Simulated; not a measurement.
The numbers below are computed, except where a source is named.
Species: Fm III. Configuration: [Rn] 5f11 6f1 (not the ground configuration). Code: a radial shooting solver on a logarithmic mesh with Libxc functionals. Model: scalar-relativistic Kohn-Sham, OLYP, spin-unpolarised, spherical densities, point nucleus.

Radial electron density D(r) = 4 pi r^2 rho(r):

```
   r/bohr * D(r) (the largest magnitude, 197, reaches the edge; | marks zero)
0.0008333 |       *
 0.001157 |           *
 0.001619 |                *
 0.002265 |                      *
  0.00317 |                             *
 0.004436 |                                    *
 0.006158 |                                        *
 0.008616 |                                        *
  0.01206 |                                    *
  0.01687 |                                   *
  0.02342 |                                           *
  0.03278 |                                                      *
  0.04586 |                                                    *
  0.06418 |                                            *
  0.08981 |                                                   *
   0.1247 |                                                  *
   0.1745 |                                   *
   0.2441 |                                        *
   0.3416 |                            *
   0.4742 |              *
   0.6636 |             *
   0.9286 |       *
    1.299 |   *
    1.818 | *
    2.524 *
    3.532 *
    4.943 *
    6.917 *
    9.601 *
    13.44 *
```

D(r) has 5 maxima, at r = 0.00711, 0.0373, 0.106, 0.256, 5.27 bohr, and minima at 0.0151, 0.0657, 0.185, 3.89 bohr, inside which lie 1.82, 10.67, 30.32, 97.15 electrons.

Timing: the run behind this took 0.25 s on one thread (processor not recorded).
